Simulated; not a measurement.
All-electron atom: Pa2+ in [Rn] 5f2 6d1.

Method: Dirac Kohn-Sham, PBE, spin-unpolarised, spherical densities, finite nucleus; open shells fill j = l - 1/2 first; Fermi nuclear charge, rms radius 5.6995 fm; computed with a radial shooting solver on a logarithmic mesh with Libxc functionals.

Energy parts (hartree):
total: -27285.7598
kinetic: 33179.2943
electron-nucleus: -70158.8507
Hartree: 10162.3854
exchange-correlation: -468.5887

Orbitals (lengths in bohr, moments of r in powers of bohr; r(max) is where P^2 peaks):
1s1/2: occ. 2; eigenvalue (hartree) -4139.494; r(max) 0.008290; <1/r> 120.1
2s1/2: occ. 2; eigenvalue (hartree) -770.3127; r(max) 0.04938; <1/r> 30.30
2p1/2: occ. 2; eigenvalue (hartree) -743.2531; r(max) 0.03532; <1/r> 30.28
2p3/2: occ. 4; eigenvalue (hartree) -610.0378; r(max) 0.04413; <1/r> 22.50
3s1/2: occ. 2; eigenvalue (hartree) -194.0339; r(max) 0.1393; <1/r> 11.04
3p1/2: occ. 2; eigenvalue (hartree) -181.5736; r(max) 0.1290; <1/r> 10.96
3p3/2: occ. 4; eigenvalue (hartree) -150.9724; r(max) 0.1465; <1/r> 8.903
3d3/2: occ. 4; eigenvalue (hartree) -130.8920; r(max) 0.1128; <1/r> 8.806
3d5/2: occ. 6; eigenvalue (hartree) -124.6454; r(max) 0.1174; <1/r> 8.386
4s1/2: occ. 2; eigenvalue (hartree) -49.39425; r(max) 0.3103; <1/r> 4.730
4p1/2: occ. 2; eigenvalue (hartree) -43.76816; r(max) 0.3062; <1/r> 4.623
4p3/2: occ. 4; eigenvalue (hartree) -35.83644; r(max) 0.3403; <1/r> 3.916
4d3/2: occ. 4; eigenvalue (hartree) -26.78037; r(max) 0.3284; <1/r> 3.735
4d5/2: occ. 6; eigenvalue (hartree) -25.31672; r(max) 0.3382; <1/r> 3.588
4f5/2: occ. 6; eigenvalue (hartree) -13.42789; r(max) 0.2888; <1/r> 3.315
4f7/2: occ. 8; eigenvalue (hartree) -13.05062; r(max) 0.2931; <1/r> 3.260
5s1/2: occ. 2; eigenvalue (hartree) -11.21766; r(max) 0.6477; <1/r> 2.087
5p1/2: occ. 2; eigenvalue (hartree) -9.05122; r(max) 0.6673; <1/r> 1.976
5p3/2: occ. 4; eigenvalue (hartree) -7.20711; r(max) 0.7391; <1/r> 1.716
5d3/2: occ. 4; eigenvalue (hartree) -4.02461; r(max) 0.8027; <1/r> 1.491
5d5/2: occ. 6; eigenvalue (hartree) -3.75263; r(max) 0.8265; <1/r> 1.436
5f5/2: occ. 2; eigenvalue (hartree) -0.55490; r(max) 1.103; <1/r> 0.8771
5f7/2: occ. 0; eigenvalue (hartree) -0.52855; r(max) 1.126; <1/r> 0.8533
6s1/2: occ. 2; eigenvalue (hartree) -2.12897; r(max) 1.388; <1/r> 0.8774
6p1/2: occ. 2; eigenvalue (hartree) -1.51002; r(max) 1.519; <1/r> 0.7758
6p3/2: occ. 4; eigenvalue (hartree) -1.20919; r(max) 1.711; <1/r> 0.6706
6d3/2: occ. 1; eigenvalue (hartree) -0.52358; r(max) 2.298; <1/r> 0.4593
6d5/2: occ. 0; eigenvalue (hartree) -0.50022; r(max) 2.387; <1/r> 0.4410

The highest occupied level is 6d3/2 at -14.247 eV. The configuration is held as typed, so some empty levels lie below it. For comparison, the ionisation energy in NIST's Atomic Spectra Database is 18.6 eV (semi-empirical). In exact Kohn-Sham theory the highest level is minus the ionisation energy, but local and semilocal functionals leave it too shallow, through self-interaction and a potential that decays too fast; potentials with the right tail come closer. Summed over all electrons, <r^2> = 62.20 bohr^2, which gives a Langevin (diamagnetic) susceptibility term of -49.3 x 10^-6 cm^3/mol. The electron density at the nucleus is 5.723e+06 e/bohr^3. The density falls to 0.001 e/bohr^3 at r = 4.09 bohr.

Beside tabulated values, note that spin-unpolarised runs miss the spin-polarisation part of the exchange energy of open shells.

Cost: the run behind this needed 0.16 s on one thread (processor not recorded).
